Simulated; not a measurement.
Abridged output of a molecular run:

```
Functional definition: HF
1829 factors; integrals over basis functions are off by at most 1.0e-3 eV
mean field evaluation 1: about -126000.3389 eV, gradient 4.1e1 eV
mean field evaluation 2: about -126000.5914 eV, gradient 4.1e1 eV
mean field evaluation 4: about -126004.4661 eV, gradient 5.1e0 eV
mean field evaluation 8: about -126004.5449 eV, gradient 3.0e-1 eV
mean field evaluation 16: about -126004.5454 eV, gradient 1.7e-6 eV
mean field -126004.54537902 eV, -4630.5816337306 hartree, gradient 1.7e-6 eV, S^2 0.000000; 0 other end points of the search recorded, 0 dependent functions left out
21 core orbitals not correlated: weight in the atoms' cores, before any rotation towards them, 1.000 or more for the frozen orbitals, at most 0.000 for the correlated occupied ones
reference -126004.54537902 eV, -4630.5816337306 hartree; 26, 26 occupied and 254, 254 virtual orbitals, 1829 factors
second order -30.64054613 eV of doubles, -0.00000000 eV of singles
cycle   1  -30.66946561 eV  change   -2.9e-2 eV  update   1.2e-1
cycle   2  -31.48662303 eV  change   -8.2e-1 eV  update   3.5e-2
cycle   3  -31.62981606 eV  change   -1.4e-1 eV  update   1.8e-2
cycle   4  -31.61514749 eV  change    1.5e-2 eV  update   4.2e-3
cycle   5  -31.61341360 eV  change    1.7e-3 eV  update   2.0e-3
cycle   6  -31.61424688 eV  change   -8.3e-4 eV  update   6.1e-4
cycle   7  -31.61391302 eV  change    3.3e-4 eV  update   2.7e-4
cycle   8  -31.61384204 eV  change    7.1e-5 eV  update   8.2e-5
cycle   9  -31.61388205 eV  change   -4.0e-5 eV  update   3.2e-5
perturbative correction -1.20303550 eV, -0.0442107392 hartree
Total energy: -126037.36229657 eV, -4631.7876332065 hartree
```

Its atoms:

Cartesian coordinates in Å:
```
C -1.377 -1.366 -0.180
O -0.274 -1.005 -0.975
Ge 0.888 0.198 -0.369
C 0.006 1.890 0.004
Se 1.826 -0.531 1.672
H -1.904 -2.179 -0.684
H -2.081 -0.533 -0.049
H -1.070 -1.717 0.813
H 1.946 0.247 -1.478
H -0.697 1.778 0.830
H 0.747 2.644 0.272
H -0.536 2.222 -0.882
H 2.526 -1.648 1.026
```

Problem. Which basis set was used?
A. def2-TZVPP
B. cc-pV(Q+d)Z
C. def2-SVP
D. def2-TZVPPD

Solution. A. It gives 301 functions.

Problem. Write the keys of the input that set method, charge and spin (a neutral closed shell needs none for the last two).

Solution. 
```yaml
correlation: {method: ccsd_t}
```

Wall-clock time of a run on this molecule (13 atoms): CCSD(T)/def2-TZVPP single point, 11 s. It ran on one NVIDIA H100 GPU, with 2 threads of AMD EPYC 7R13. The host and GPU were shared, and the program was a development build.
